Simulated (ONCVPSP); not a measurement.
## Building the ONCV potential for Rb (LDA (Perdew-Zunger), scalar-relativistic).

```
Element                 : Rb
Generator               : ONCVPSP 4.0.1
Type                    : optimised norm-conserving Vanderbilt (ONCV)
Functional              : LDA (Perdew-Zunger)
Relativity              : scalar-relativistic
Frozen core             : [Kr]
Valence charge          : 1
Reference configuration : 5s1
Partial waves           : 5s: rc 4.00 bohr, ncon 3, nbas 6, qcut 2 1/bohr, 2 projectors, debl 1.7 Ha; p scattering state at 0.39 Ha: rc 3.10 bohr, ncon 3, nbas 7, qcut 2.1 1/bohr, 1 projector; d scattering state at 0.3 Ha: rc 3.80 bohr, ncon 5, nbas 9, qcut 2.1 1/bohr, 1 projector; f scattering state at 0.23 Ha: rc 3.00 bohr, ncon 4, nbas 9, qcut 3.7 1/bohr, 2 projectors, debl 3.8 Ha
Local potential         : polynomial inside 2.95 bohr (lpopt 5, dvloc0 0 Ha)
Core correction         : Teter function, fcfact 5.25, rcfact 1.7
```

All-electron outer shells of the reference configuration (LDA (Perdew-Zunger), scalar-relativistic, ld1.x):

| shell | level (eV) | outermost node (bohr) | outermost maximum (bohr) |
| --- | --- | --- | --- |
| 5s | -2.37 | 1.79 | 4.22 |

Q: Is a potential produced?

A: No. ONCVPSP 4.0.1 stopped with "ERROR pspot: first pseudo wave function has node, program will stop": the optimised pseudo-wave of the first projector has a node, so the radial equation cannot be inverted for a potential. It happened in the d channel.

Run time: the ONCVPSP run behind this lasted 2.3 s of wall time on one thread (processor not recorded).
